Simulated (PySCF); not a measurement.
**Ionisation energy of Cf⁷⁸⁺ by level of theory**

Cf⁷⁸⁺ [Ar] 3d2 [3d3/2^2, M_J = 2] → Cf⁷⁹⁺ [Ar] 3d1 [3d3/2^1, M_J = 3/2], as a difference of total energies. All numbers are calculated (PySCF 2.14, the two-component X2C-1e Hamiltonian, in an even-tempered Gaussian basis (15 s from 31 bohr⁻², ratio 2.8; 13 p from 41 bohr⁻², ratio 2.8; 8 d from 41 bohr⁻², ratio 2.8; 3 f from 130 bohr⁻², ratio 3)). Correlated levels: [Ne] frozen; the 72 highest virtual spinors dropped. "Screened" scales the spin-orbit matrix elements by Boettger's factors to mimic the two-electron term; Breit and QED terms are absent.

```csv
method,ionisation energy (eV)
GHF (spin-free),10392.0
GMP2 (spin-free),10391.6
GHF (screened spin-orbit),10553.2
GMP2 (screened spin-orbit),10553.1
```

Breit and QED terms and the two-electron picture change are absent.

The spin-free rows relax to the high-spin LS determinant and lack the spin-orbit shift.

The labels give the starting determinants; with spin-orbit coupling the two ends relaxed to ⟨J²⟩ = 6.00, ⟨L²⟩ = 10.15, ⟨S²⟩ = 1.67 and ⟨J²⟩ = 3.75, ⟨L²⟩ = 6.22, ⟨S²⟩ = 0.97.

For comparison: 10550 ± 120 eV (theoretical estimate listed by NIST; NIST Atomic Spectra Database, ionization energies).
